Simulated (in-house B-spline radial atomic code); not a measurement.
# Ionising Hs V (Hs4+) with different functionals

Computed with an all-electron radial atomic-structure program (B-spline basis): scalar-relativistic (spin-free X2C) Hamiltonian, Fermi nucleus of rms radius 5.96664 fm, spin-polarised at highest spin, spherical fractional occupations for the functionals, the average over the highest-spin determinants for Hartree-Fock. The ionisation energy is the difference of two self-consistent energies, [Rn] 5f14 6d4 → [Rn] 5f14 6d3, without Breit or QED terms; ε is the level of the shell that loses the electron (its least bound occupied spin orbital). There is no spin-orbit coupling in this Hamiltonian.

Hybrids are left out here: with spherical fractional occupations of an open shell their exact exchange keeps a self-interaction that integer-occupation calculations don't have.

```json
{"method": "Hartree-Fock", "rung": "Hartree-Fock", "ΔSCF (eV)": "50.47", "-ε(6d) (eV)": "51.03"}
{"method": "LDA VWN5", "rung": "LDA", "ΔSCF (eV)": "51.64", "-ε(6d) (eV)": "45.55"}
{"method": "LDA PW92", "rung": "LDA", "ΔSCF (eV)": "51.63", "-ε(6d) (eV)": "45.55"}
{"method": "LDA exchange-only", "rung": "LDA", "ΔSCF (eV)": "50.42", "-ε(6d) (eV)": "44.38"}
{"method": "PBE", "rung": "GGA", "ΔSCF (eV)": "51.41", "-ε(6d) (eV)": "45.35"}
{"method": "PBEsol", "rung": "GGA", "ΔSCF (eV)": "51.47", "-ε(6d) (eV)": "45.41"}
{"method": "BLYP", "rung": "GGA", "ΔSCF (eV)": "51.14", "-ε(6d) (eV)": "45.04"}
{"method": "RPBE", "rung": "GGA", "ΔSCF (eV)": "51.35", "-ε(6d) (eV)": "45.29"}
{"method": "PW91", "rung": "GGA", "ΔSCF (eV)": "51.49", "-ε(6d) (eV)": "45.43"}
{"method": "BP86", "rung": "GGA", "ΔSCF (eV)": "51.48", "-ε(6d) (eV)": "45.41"}
{"method": "AM05", "rung": "GGA", "ΔSCF (eV)": "51.46", "-ε(6d) (eV)": "45.39"}
{"method": "OLYP", "rung": "GGA", "ΔSCF (eV)": "51.48", "-ε(6d) (eV)": "45.39"}
{"method": "TPSS", "rung": "meta-GGA", "ΔSCF (eV)": "51.33", "-ε(6d) (eV)": "45.29"}
{"method": "SCAN", "rung": "meta-GGA", "ΔSCF (eV)": "51.78", "-ε(6d) (eV)": "45.73"}
{"method": "r2SCAN", "rung": "meta-GGA", "ΔSCF (eV)": "51.66", "-ε(6d) (eV)": "45.66"}
{"method": "M06-L", "rung": "meta-GGA", "ΔSCF (eV)": "50.90", "-ε(6d) (eV)": "44.92"}
{"method": "revTPSS", "rung": "meta-GGA", "ΔSCF (eV)": "51.36", "-ε(6d) (eV)": "45.31"}
```

Task: How do they compare with the NIST value?

Result: NIST lists 51.2 eV ± 0.5 (semi-empirical, ground level to ground level). Errors run from -0.78 to +0.58 eV; all lie within about twice that uncertainty, so the table can't rank the methods. Hartree-Fock also lacks correlation.

Cost: 17 timed runs behind this took 0.35 to 4.4 s of wall time each (median 0.39 s), on one thread (processor not recorded).
